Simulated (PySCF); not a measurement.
PySCF input for Al2(mu-H)2(F)4 (Al₂F₄H₂), SMILES [F][AlH][F].[F][AlH][F] (of the two monomers; the molecule is their bridged dimer), neutral, multiplicity 1, PBE/def2-TZVP. Geometry optimised at PBE0-D3(BJ)/def2-SVP. The isomer is the one that the SMILES or the coordinates give; other isomers of the formula were not compared.

```python
import numpy as np
from pyscf import gto, scf, dft, lo
from pyscf.data import radii
from pyscf.prop.polarizability import rks as pol

mol = gto.M(
    atom='''
    Al    0.00000000    0.00000000    1.26497702
    Al    0.00000000    0.00000000   -1.26497702
    H     1.18053192    0.00000000    0.00000000
    F     0.00000000    1.45683115    2.04121668
    F     0.00000000   -1.45683115    2.04121668
    H    -1.18053192    0.00000000    0.00000000
    F     0.00000000    1.45683115   -2.04121668
    F     0.00000000   -1.45683115   -2.04121668
    ''',
    basis='def2-TZVP',
    charge=0,
    spin=0,
    symmetry=True,
    max_memory=1600,
    verbose=4,
)
mf = dft.RKS(mol, xc='pbe').density_fit(auxbasis='def2-universal-jkfit')
mf.grids.level = 3
mf.conv_tol = 1e-10
mf.max_cycle = 100
mf.kernel()
mf.analyze()

# [left out here: the lines that compute and print the populations, bond orders and multipoles]
```

Program output:

```
[...]
MO #149 (B3g #21), energy= 3.89273174643929 occ= 0
MO #150 (B1u #28), energy= 4.05974836985714 occ= 0
MO #151 (B2u #23), energy= 6.69467471164854 occ= 0
MO #152 (Ag #32), energy= 6.70280186508986 occ= 0
MO #153 (B3g #22), energy= 6.70321575800285 occ= 0
MO #154 (B1u #29), energy= 6.70589210108575 occ= 0
MO #155 (B2g #15), energy= 6.70811357026072 occ= 0
MO #156 (B3u #18), energy= 6.70844199769682 occ= 0
MO #157 (B1g #10), energy= 6.71638604127103 occ= 0
MO #158 (B2u #24), energy= 6.71853945746092 occ= 0
MO #159 (Au #9), energy= 6.71885306529985 occ= 0
MO #160 (B3g #23), energy= 6.72222929067719 occ= 0
MO #161 (Ag #33), energy= 6.72276354395031 occ= 0
MO #162 (B1g #11), energy= 6.724578859857 occ= 0
MO #163 (Au #10), energy= 6.72620056704917 occ= 0
MO #164 (B1u #30), energy= 6.72648442425412 occ= 0
MO #165 (B3u #19), energy= 6.72827530525017 occ= 0
MO #166 (B2g #16), energy= 6.72934433923155 occ= 0
MO #167 (B2u #25), energy= 6.73051608814844 occ= 0
MO #168 (B1g #12), energy= 6.73100473544961 occ= 0
MO #169 (B3g #24), energy= 6.73295837074732 occ= 0
MO #170 (Ag #34), energy= 6.7347387733632 occ= 0
MO #171 (B1u #31), energy= 6.7354012383289 occ= 0
MO #172 (Au #11), energy= 6.73704593775225 occ= 0
MO #173 (B3g #25), energy= 6.73859138723782 occ= 0
MO #174 (B2u #26), energy= 6.73913496376377 occ= 0
MO #175 (B3u #20), energy= 6.75045091749799 occ= 0
MO #176 (B2g #17), energy= 6.75462396763369 occ= 0
MO #177 (B1u #32), energy= 6.7554860895024 occ= 0
MO #178 (Ag #35), energy= 6.75963434087488 occ= 0
MO #179 (Ag #36), energy= 7.49150478472893 occ= 0
MO #180 (B1u #33), energy= 7.71102283032943 occ= 0
MO #181 (B1g #13), energy= 8.11737984677494 occ= 0
MO #182 (Au #12), energy= 8.13181159634278 occ= 0
MO #183 (B2u #27), energy= 8.13787419692879 occ= 0
MO #184 (Ag #37), energy= 8.15628424905631 occ= 0
MO #185 (B3u #21), energy= 8.16754481325388 occ= 0
MO #186 (B2g #18), energy= 8.1707485502513 occ= 0
MO #187 (B3g #26), energy= 8.17793715579526 occ= 0
MO #188 (B1u #34), energy= 8.2414471350203 occ= 0
MO #189 (Ag #38), energy= 8.30754823000137 occ= 0
MO #190 (B1g #14), energy= 8.33941300925781 occ= 0
MO #191 (B1u #35), energy= 8.34059822013004 occ= 0
MO #192 (B3u #22), energy= 8.36724499892076 occ= 0
MO #193 (Au #13), energy= 8.36922494955223 occ= 0
MO #194 (B2g #19), energy= 8.38046795187365 occ= 0
MO #195 (B2u #28), energy= 8.42542499490315 occ= 0
MO #196 (B3g #27), energy= 8.47058860257281 occ= 0
MO #197 (B2u #29), energy= 8.48919116517081 occ= 0
MO #198 (Ag #39), energy= 8.53432063240965 occ= 0
MO #199 (B1u #36), energy= 8.54587165768204 occ= 0
MO #200 (B3g #28), energy= 8.62586935467375 occ= 0
MO #201 (B2g #20), energy= 9.03001098216977 occ= 0
MO #202 (B3u #23), energy= 9.05256049458126 occ= 0
MO #203 (Ag #40), energy= 9.36776232381388 occ= 0
MO #204 (B1u #37), energy= 9.53201291399874 occ= 0
MO #205 (B2u #30), energy= 9.59347172870726 occ= 0
MO #206 (B3g #29), energy= 9.61854210855279 occ= 0
MO #207 (B2u #31), energy= 56.2465271497522 occ= 0
MO #208 (Ag #41), energy= 56.3397714233965 occ= 0
MO #209 (B3g #30), energy= 56.360777710649 occ= 0
MO #210 (B1u #38), energy= 56.569774584004 occ= 0
 ** Mulliken pop on meta-lowdin orthogonal AOs  **
 ** Mulliken pop  **
pop of  0 Al 1s           1.99996
pop of  0 Al 2s           1.99931
pop of  0 Al 3s           0.54840
pop of  0 Al 4s           0.01062
pop of  0 Al 5s           0.00036
pop of  0 Al 2px          1.99973
pop of  0 Al 2py          1.99979
pop of  0 Al 2pz          1.99973
pop of  0 Al 3px          0.43526
pop of  0 Al 3py          0.30540
pop of  0 Al 3pz          0.44472
pop of  0 Al 4px          0.01033
pop of  0 Al 4py          0.01302
pop of  0 Al 4pz          0.01272
pop of  0 Al 5px          0.00122
pop of  0 Al 5py          0.00042
pop of  0 Al 5pz          0.00158
pop of  0 Al 6px          0.00013
pop of  0 Al 6py          0.00088
pop of  0 Al 6pz          0.00041
pop of  0 Al 3dxy         0.01567
pop of  0 Al 3dyz         0.00725
pop of  0 Al 3dz^2        0.01186
pop of  0 Al 3dxz         0.01144
pop of  0 Al 3dx2-y2      0.00415
pop of  0 Al 4dxy         0.00086
pop of  0 Al 4dyz         0.00377
pop of  0 Al 4dz^2        0.00208
pop of  0 Al 4dxz         0.00219
pop of  0 Al 4dx2-y2      0.00232
pop of  0 Al 4f-3         0.00054
pop of  0 Al 4f-2         0.00030
pop of  0 Al 4f-1         0.00125
pop of  0 Al 4f+0         0.00215
pop of  0 Al 4f+1         0.00034
pop of  0 Al 4f+2         0.00111
pop of  0 Al 4f+3         0.00083
pop of  1 Al 1s           1.99996
pop of  1 Al 2s           1.99931
pop of  1 Al 3s           0.54840
pop of  1 Al 4s           0.01062
pop of  1 Al 5s           0.00036
pop of  1 Al 2px          1.99973
pop of  1 Al 2py          1.99979
pop of  1 Al 2pz          1.99973
pop of  1 Al 3px          0.43526
pop of  1 Al 3py          0.30540
pop of  1 Al 3pz          0.44472
pop of  1 Al 4px          0.01033
pop of  1 Al 4py          0.01302
pop of  1 Al 4pz          0.01272
pop of  1 Al 5px          0.00122
pop of  1 Al 5py          0.00042
pop of  1 Al 5pz          0.00158
pop of  1 Al 6px          0.00013
pop of  1 Al 6py          0.00088
pop of  1 Al 6pz          0.00041
pop of  1 Al 3dxy         0.01567
pop of  1 Al 3dyz         0.00725
pop of  1 Al 3dz^2        0.01186
pop of  1 Al 3dxz         0.01144
pop of  1 Al 3dx2-y2      0.00415
pop of  1 Al 4dxy         0.00086
pop of  1 Al 4dyz         0.00377
pop of  1 Al 4dz^2        0.00208
pop of  1 Al 4dxz         0.00219
pop of  1 Al 4dx2-y2      0.00232
pop of  1 Al 4f-3         0.00054
pop of  1 Al 4f-2         0.00030
pop of  1 Al 4f-1         0.00125
pop of  1 Al 4f+0         0.00215
pop of  1 Al 4f+1         0.00034
pop of  1 Al 4f+2         0.00111
pop of  1 Al 4f+3         0.00083
pop of  2 H 1s            1.13459
pop of  2 H 2s            0.00357
pop of  2 H 3s            0.00348
pop of  2 H 2px           0.00490
pop of  2 H 2py           0.00031
pop of  2 H 2pz           0.00008
pop of  3 F 1s            1.99995
pop of  3 F 2s            1.83512
pop of  3 F 3s            0.00158
pop of  3 F 4s            0.00026
pop of  3 F 5s            0.00003
pop of  3 F 2px           1.90682
pop of  3 F 2py           1.85354
pop of  3 F 2pz           1.88978
pop of  3 F 3px           0.00165
pop of  3 F 3py           0.00077
pop of  3 F 3pz           0.00146
pop of  3 F 4px           0.00009
pop of  3 F 4py           0.00073
pop of  3 F 4pz           0.00024
pop of  3 F 3dxy          0.00127
pop of  3 F 3dyz          0.00242
pop of  3 F 3dz^2         0.00093
pop of  3 F 3dxz          0.00039
pop of  3 F 3dx2-y2       0.00200
pop of  3 F 4dxy          0.00022
pop of  3 F 4dyz          0.00045
pop of  3 F 4dz^2         0.00016
pop of  3 F 4dxz          0.00007
pop of  3 F 4dx2-y2       0.00038
pop of  3 F 4f-3          0.00003
pop of  3 F 4f-2          0.00002
pop of  3 F 4f-1          0.00003
pop of  3 F 4f+0          0.00002
pop of  3 F 4f+1          0.00000
pop of  3 F 4f+2          0.00005
pop of  3 F 4f+3          0.00002
pop of  4 F 1s            1.99995
pop of  4 F 2s            1.83512
pop of  4 F 3s            0.00158
pop of  4 F 4s            0.00026
pop of  4 F 5s            0.00003
pop of  4 F 2px           1.90682
pop of  4 F 2py           1.85354
pop of  4 F 2pz           1.88978
pop of  4 F 3px           0.00165
pop of  4 F 3py           0.00077
pop of  4 F 3pz           0.00146
pop of  4 F 4px           0.00009
pop of  4 F 4py           0.00073
pop of  4 F 4pz           0.00024
pop of  4 F 3dxy          0.00127
pop of  4 F 3dyz          0.00242
pop of  4 F 3dz^2         0.00093
pop of  4 F 3dxz          0.00039
pop of  4 F 3dx2-y2       0.00200
pop of  4 F 4dxy          0.00022
pop of  4 F 4dyz          0.00045
pop of  4 F 4dz^2         0.00016
pop of  4 F 4dxz          0.00007
pop of  4 F 4dx2-y2       0.00038
pop of  4 F 4f-3          0.00003
pop of  4 F 4f-2          0.00002
pop of  4 F 4f-1          0.00003
pop of  4 F 4f+0          0.00002
pop of  4 F 4f+1          0.00000
pop of  4 F 4f+2          0.00005
pop of  4 F 4f+3          0.00002
pop of  5 H 1s            1.13459
pop of  5 H 2s            0.00357
pop of  5 H 3s            0.00348
pop of  5 H 2px           0.00490
pop of  5 H 2py           0.00031
pop of  5 H 2pz           0.00008
pop of  6 F 1s            1.99995
pop of  6 F 2s            1.83512
pop of  6 F 3s            0.00158
pop of  6 F 4s            0.00026
pop of  6 F 5s            0.00003
pop of  6 F 2px           1.90682
pop of  6 F 2py           1.85354
pop of  6 F 2pz           1.88978
pop of  6 F 3px           0.00165
pop of  6 F 3py           0.00077
pop of  6 F 3pz           0.00146
pop of  6 F 4px           0.00009
pop of  6 F 4py           0.00073
pop of  6 F 4pz           0.00024
pop of  6 F 3dxy          0.00127
pop of  6 F 3dyz          0.00242
pop of  6 F 3dz^2         0.00093
pop of  6 F 3dxz          0.00039
pop of  6 F 3dx2-y2       0.00200
pop of  6 F 4dxy          0.00022
pop of  6 F 4dyz          0.00045
pop of  6 F 4dz^2         0.00016
pop of  6 F 4dxz          0.00007
pop of  6 F 4dx2-y2       0.00038
pop of  6 F 4f-3          0.00003
pop of  6 F 4f-2          0.00002
pop of  6 F 4f-1          0.00003
pop of  6 F 4f+0          0.00002
pop of  6 F 4f+1          0.00000
pop of  6 F 4f+2          0.00005
pop of  6 F 4f+3          0.00002
pop of  7 F 1s            1.99995
pop of  7 F 2s            1.83512
pop of  7 F 3s            0.00158
pop of  7 F 4s            0.00026
pop of  7 F 5s            0.00003
pop of  7 F 2px           1.90682
pop of  7 F 2py           1.85354
pop of  7 F 2pz           1.88978
pop of  7 F 3px           0.00165
pop of  7 F 3py           0.00077
pop of  7 F 3pz           0.00146
pop of  7 F 4px           0.00009
pop of  7 F 4py           0.00073
pop of  7 F 4pz           0.00024
pop of  7 F 3dxy          0.00127
pop of  7 F 3dyz          0.00242
pop of  7 F 3dz^2         0.00093
pop of  7 F 3dxz          0.00039
pop of  7 F 3dx2-y2       0.00200
pop of  7 F 4dxy          0.00022
pop of  7 F 4dyz          0.00045
pop of  7 F 4dz^2         0.00016
pop of  7 F 4dxz          0.00007
pop of  7 F 4dx2-y2       0.00038
pop of  7 F 4f-3          0.00003
pop of  7 F 4f-2          0.00002
pop of  7 F 4f-1          0.00003
pop of  7 F 4f+0          0.00002
pop of  7 F 4f+1          0.00000
pop of  7 F 4f+2          0.00005
pop of  7 F 4f+3          0.00002
 [note: PySCF takes these on meta-Lowdin orbitals]
 ** Mulliken atomic charges  **
charge of    0Al =      1.14792
charge of    1Al =      1.14792
charge of    2H =     -0.14693
charge of    3F =     -0.50049
charge of    4F =     -0.50049
charge of    5H =     -0.14693
charge of    6F =     -0.50049
charge of    7F =     -0.50049
Dipole moment(X, Y, Z, Debye):  0.00000,  0.00000, -0.00000
Mulliken charges [ 0.6231  0.6231 -0.0535 -0.2848 -0.2848 -0.0535 -0.2848 -0.2848] spin [0. 0. 0. 0. 0. 0. 0. 0.]
lowdin charges [-0.1213 -0.1213  0.0763  0.0225  0.0225  0.0763  0.0225  0.0225] spin [0. 0. 0. 0. 0. 0. 0. 0.]
meta_lowdin charges [ 1.1479  1.1479 -0.1469 -0.5005 -0.5005 -0.1469 -0.5005 -0.5005] spin [0. 0. 0. 0. 0. 0. 0. 0.]
IAO charges [ 1.3062  1.3062 -0.2337 -0.5362 -0.5362 -0.2337 -0.5362 -0.5362] spin [0. 0. 0. 0. 0. 0. 0. 0.]
bond order Al1-Al2: Mayer 0.406, Wiberg (Lowdin) 0.653
bond order Al1-H3: Mayer 0.467, Wiberg (Lowdin) 0.491
bond order Al2-H3: Mayer 0.467, Wiberg (Lowdin) 0.491
bond order Al1-F4: Mayer 1.175, Wiberg (Lowdin) 1.737
bond order Al1-F5: Mayer 1.175, Wiberg (Lowdin) 1.737
bond order Al1-H6: Mayer 0.467, Wiberg (Lowdin) 0.491
bond order Al2-H6: Mayer 0.467, Wiberg (Lowdin) 0.491
bond order Al2-F7: Mayer 1.175, Wiberg (Lowdin) 1.737
bond order Al2-F8: Mayer 1.175, Wiberg (Lowdin) 1.737
dipole / D [ 0. -0.  0.] traceless quadrupole (Buckingham) / D A [[13.8188  0.      0.    ]
 [ 0.     -8.4516  0.    ]
 [ 0.      0.     -5.3671]]
ESP charges [ 1.0548  1.0548 -0.2217 -0.4166 -0.4166 -0.2217 -0.4166 -0.4166]
Isotropic polarizability 45.1603602233
Polarizability anisotropy 11.9860899161
```

The run converged.

Cost: very roughly 50 core-seconds.
